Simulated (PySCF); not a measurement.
In(H)(F)2(HOMe) (CH5F2InO), SMILES OC.[InH]([F])[F] (of its parts, which are bonded in the computed structure), neutral, multiplicity 1. Coordinates come from a r2SCAN-D4/def2-SVP optimisation. The structure was generated by enumeration; whether it is a known compound was not checked. The def2 effective core potentials stand for the cores of In; spin–orbit coupling is left out.

These are r2SCAN-D4/def2-SVP in PySCF 2.14.0 values and carry that method's errors.

Harmonic wavenumbers (cm⁻¹): 99, 107, 139, 156, 179, 222, 309, 411, 430, 559, 593, 817, 1038, 1123, 1178, 1371, 1457, 1467, 1487, 1895, 3044, 3157, 3175, 3501. Rotational constants (GHz): 3.395, 2.102, 1.690; symmetry number 1.

### Question
Work out the zero-point energy and the ideal-gas rigid-rotor harmonic-oscillator thermochemistry at 298.15 K and 1 atm.

### Answer
ZPE = ½ Σ hcν = ½ × 27914 cm⁻¹ = 39.91 kcal/mol. H − E(el) = 45.65 kcal/mol. Entropy in cal/(mol K): translation 41.57, rotation 27.68, vibration 21.06, total 90.30. G − E(el) = 18.73 kcal/mol. Cp = 27.83 cal/(mol K). Modes under 150 cm⁻¹ make the vibrational entropy uncertain.
